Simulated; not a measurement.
Program: an electronic-structure code. Geometries: PBE0-D4/def2-TZVP. ΔE: electronic, gas phase. CBS: MP2 limit from def2 TZ/QZ plus the TZ coupled-cluster correction, frozen cores. Functionals use def2-TZVPP. B3LYP here is the variant with VWN-RPA as its local correlation; programs differ in this. For Ga outer-core shells are correlated without core-valence functions, which leaves a few kJ/mol of doubt a bond. Scalar relativity is left out up to krypton. One conformer a species, not always the lowest.

Reaction (substitution at a C–N bond): `C[N]1[CH2][AlH]1` + `[OH][Ga]([OH])[OH]` → `C[O][Ga]([OH])[OH]` + `[CH2]1[NH][AlH]1`

**Question.** Is it downhill or uphill in electronic energy at CCSD(T)/CBS, and by how much? (An estimate is asked.)

**Answer.** Computed: Uphill: ΔE = +10.5 kcal/mol.

**Question.** What do these levels give: PBE-D4, ωB97X-V, B3LYP, HF/def2-TZVPP, MP2/def2-TZVPP, CCSD/def2-TZVPP? (Best estimate.)

**Answer.** The program gave: PBE-D4 11.1, ωB97X-V 9.7, B3LYP 9.7, HF/def2-TZVPP 8.3, MP2/def2-TZVPP 11.9, CCSD/def2-TZVPP 10.2 kcal/mol.

Largest T1 diagnostic among the species: 0.015.

In def2-TZVPP, CCSD(T) changes the Hartree–Fock value by +2.2 kcal/mol (the triples alone add +0.3 kcal/mol) and MP2 changes it by +3.7 kcal/mol.

Wall times of runs on species here (7 to 10 atoms): PBE-D4/def2-TZVPP single point (4 runs), 1.4 to 3.8 s each; PBE0-D4/def2-TZVP vibrational analysis (3 runs), 42 s to 2.3 min each. They ran on 2 threads of AMD EPYC 7R13 or Arm Neoverse V2. The hosts were shared with other jobs. The program was a development build.
